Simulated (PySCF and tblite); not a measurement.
Results of a calculation; reference values are marked as such.
3 regioisomers of C6H7F:

| isomer | SMILES |
| --- | --- |
| A | [F:1][C:2]1=[CH:3][CH2:4][CH2:5][CH:6]=[CH:7]1 |
| B | [F:1][C@@H:2]1[CH:3]=[CH:4][CH:5]=[CH:6][CH2:7]1 |
| C | [F:1][C:2]1=[CH:3][CH:4]=[CH:5][CH2:6][CH2:7]1 |

Each isomer is a Boltzmann average at 298.15 K over at most 5 conformers: GFN2-xTB geometries, energies PBE0/pcSseg-1 (D3(BJ) added where defined), GFN2-xTB thermal terms. Programs: PySCF with density fitting and tblite.

Q: Rank the isomers by free energy at 298.15 K.

A: 
```csv
isomer,ΔG (kcal/mol),"ΔE, lowest conformer",conformers,largest weight %,rms dipole (D)
C,0.0,0.0,1,100,1.56
A,1.3,1.4,1,100,2.16
B,2.8,2.7,1,100,1.74
```

ΔG is for one enantiomer.

Time and hardware: the run behind this (14 atoms in its input) took 2.4 min on one thread of Arm Neoverse V1, with a peak memory of 0.91 GiB. The host was shared, so the time is rough.
